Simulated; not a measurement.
Vertical ionisation energy (eV) of eight silicon and germanium compounds: PBE beside PBE0, computed with an electronic-structure code for isolated molecules in the bases named; differences from unrounded values. The eight are the first of their class met in an unordered collection, after screening for sound electronic states; none was chosen by its value. Functionals give these values as differences of separate SCF runs (ΔSCF), EOM-CCSD as a root; each molecule has one DFT geometry for both levels.

```tsv
molecule	basis	PBE0	PBE	difference
Si(F)(Cl)(Br)(NH2) (BrClFH2NSi), SMILES Cl[Si](Br)(F)N	def2-SVPD	10.59	10.13	-0.46
C₂H₉NOSi₂, SMILES [SiH3]/N=C\CO[SiH3]	def2-SVPD	8.89	8.54	-0.36
Si(H)3(OAc) (C2H6O2Si), SMILES CC(O[SiH3])=O	def2-SVPD	10.58	10.33	-0.25
C2H7FOSi2, SMILES C=C[Si@@H](F)O[SiH3]	def2-SVPD	10.42	9.96	-0.46
C3H5ClOSi, SMILES Cl[Si@@H]1C=COC1	def2-SVPD	9.18	9.05	-0.12
C2H7ClSi3, SMILES Cl[Si@H]1[SiH2][SiH2]C=C1	def2-SVPD	9.30	8.99	-0.31
C2H6OSi2, SMILES C1[SiH2]O[SiH2]C=1	def2-SVPD	9.96	9.56	-0.40
C₃H₈Si, SMILES C=CC[SiH3]	def2-SVPD	9.25	9.18	-0.07
```

PBE lies below PBE0 in 8 and above it in 0 of the eight; the mean signed difference is -0.30 and the largest -0.46 eV.
